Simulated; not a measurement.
All-electron atom: U52+ in [Kr] 4d4. All-electron calculation, Dirac Kohn-Sham, PBE, spin-unpolarised, spherical densities, point nucleus; open shells are shared between the two j in proportion to 2j + 1. Program: a radial shooting solver on a logarithmic mesh with Libxc functionals.

Normalised radial functions P(r) = r R(r) (large component), r in bohr:

r	3d5/2	4p1/2	4p3/2
0.001417	0.0002	0.0815	0.0134
0.002031	0.0005	0.1151	0.0257
0.002911	0.0013	0.1651	0.0485
0.00414	0.0034	0.2375	0.0887
0.005934	0.0092	0.3454	0.1604
0.008505	0.0245	0.4963	0.2790
0.01219	0.0631	0.6868	0.4582
0.01733	0.1521	0.8750	0.6842
0.02484	0.3515	0.9650	0.8986
0.03561	0.7435	0.7634	0.9203
0.05063	1.3741	0.1158	0.5118
0.07258	2.1801	-0.8600	-0.4126
0.104	2.7474	-1.3565	-1.2660
0.1491	2.5237	-0.4030	-0.8778
0.212	1.5263	1.4535	0.8831
0.3039	0.5047	2.1605	2.1139
0.4356	0.0717	1.1117	1.3689
0.6193	0.0033	0.2077	0.3174
0.8877	0.0000	0.0095	0.0188

3d5/2: eigenvalue -6129.9 eV, 0 radial nodes, <r> = 0.138 bohr, 90 % of the charge inside 0.212 bohr. 4p1/2: eigenvalue -3568.4 eV, 2 radial nodes at r = 0.0530, 0.161 bohr, <r> = 0.290 bohr, 90 % of the charge inside 0.417 bohr. 4p3/2: eigenvalue -3273.0 eV, 2 radial nodes at r = 0.0629, 0.181 bohr, <r> = 0.316 bohr, 90 % of the charge inside 0.452 bohr.

The calculation behind this took 0.1 s of wall time on one thread (processor not recorded).
